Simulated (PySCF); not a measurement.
A side-by-side comparison of computed properties.

First species: C₉H₈O₂.
Cartesian coordinates in Å at the GFN2-xTB level; atoms count from 1:
```
atom  x, y, z in Å
O1     1.1245   -2.9853   -0.0801
C2     1.7447   -1.9530   -0.1452
C3     1.1615   -0.6126   -0.1061
C4     1.9643    0.5311   -0.1942
C5     1.4109    1.7953   -0.1450
C6     0.0365    1.9674   -0.0085
C7    -0.7624    0.8453    0.0728
C8    -0.2124   -0.4297    0.0260
C9    -1.3097   -1.4309    0.1345
O10   -2.5046   -0.6814    0.3205
C11   -2.2470    0.7102    0.2068
H12    2.8492   -1.9561   -0.2399
H13    3.0326    0.4125   -0.3014
H14    2.0502    2.6625   -0.2129
H15   -0.3929    2.9568    0.0333
H16   -1.1698   -2.1117    0.9821
H17   -1.3828   -2.0440   -0.7743
H18   -2.6348    1.2188    1.0984
H19   -2.7678    1.1139   -0.6742
```

Second species: C₆H₁₄OSSi.
Numbering: `[CH3:1][CH:2]([CH3:3])/[C:4]([SiH3:5])=[CH:6]/[S@:7]([CH3:8])=[O:9]` (hydrogens: H10, H11, H12 on C1; H13 on C2; H14, H15, H16 on C3; H17, H18, H19 on Si5; H20 on C6; H21, H22, H23 on C8)

Structure used (GFN2-xTB), in Å, numbered top down from 1:
```xyz
23
C6H14OSSi angstrom
C     -1.8028   -1.0211    1.0676
C     -1.3312   -0.7177   -0.3539
C     -2.3903    0.0582   -1.1347
C     -0.0347    0.0454   -0.3356
Si     0.0682    1.7880    0.4460
C      1.0401   -0.5191   -0.8596
S      2.5981    0.3588   -0.8909
C      3.3213   -0.5144    0.5721
O      2.2229    1.7073   -0.4070
H     -2.7239   -1.5996    1.0383
H     -1.0496   -1.5975    1.6013
H     -1.9859   -0.1014    1.6141
H     -1.1671   -1.6764   -0.8664
H     -3.3068   -0.5247   -1.2011
H     -2.0372    0.2653   -2.1426
H     -2.6095    1.0012   -0.6443
H      0.8936    1.7729    1.6547
H      0.1146    2.8387   -0.5605
H     -1.2835    1.9738    1.0383
H      1.0794   -1.4915   -1.3295
H      3.4421   -1.5618    0.3205
H      2.6519   -0.3918    1.4155
H      4.2855   -0.0657    0.7866
```

Levels: PBE0/pcSseg-1 for dipole moment, HOMO energy, LUMO energy and HOMO–LUMO gap; GFN2-xTB for rotational constant A and rotational constant C. Geometries: GFN2-xTB. Each species is one conformer at its optimised geometry, gas phase, non-relativistic unless stated. Electronic properties by PySCF.

Dipoles, sizes and rotational constants follow the conformer. The torsions of the flexible species, by atom-mapped SMILES:
- `[O:1]=[CH:2][c:3]1[cH:4][cH:5][cH:6][c:7]2[c:8]1[CH2:9][O:10][CH2:11]2`: O1–C2–C3–C4 180°
- `[CH3:1][CH:2]([CH3:3])/[C:4]([SiH3:5])=[CH:6]/[S@:7]([CH3:8])=[O:9]`: C1–C2–C4–Si5 -63°, C4–C6–S7–C8 101°

| property | column X | column Y |
| --- | --- | --- |
| dipole moment | 4.25 D | 4.15 D |
| HOMO energy | -6.93 eV | -6.97 eV |
| LUMO energy | -0.83 eV | -2.06 eV |
| HOMO–LUMO gap | 6.10 eV | 4.91 eV |
| rotational constant A | 1.951 GHz | 1.540 GHz |
| rotational constant C | 0.665 GHz | 0.695 GHz |

Which column belongs to which species?

Column X is the second species and column Y the first. The first has 19 atoms and 78 electrons, the second 23 and 88.

How does each property change from the first species to the second?

dipole moment +0.10 D; HOMO energy +0.04 eV; LUMO energy +1.23 eV; HOMO–LUMO gap +1.19 eV; rotational constant A +0.411 GHz; rotational constant C -0.030 GHz.

On the first: In atomic units the dipole is 1.63 e·bohr (1 au = 2.5417 D).

On the second: In atomic units the dipole is 1.67 e·bohr (1 au = 2.5417 D). A dipole of 4.25 D is allowed in C1, and pure rotational transitions are dipole-allowed.

Timing: of two timed runs behind this (PBE0/pcSseg-1 NMR shielding; inputs of 19 to 23 atoms), the shorter took 30 s of wall time and the longer 2.2 min, on one thread of Arm Neoverse N1 (where recorded). Some hosts were shared with other jobs.
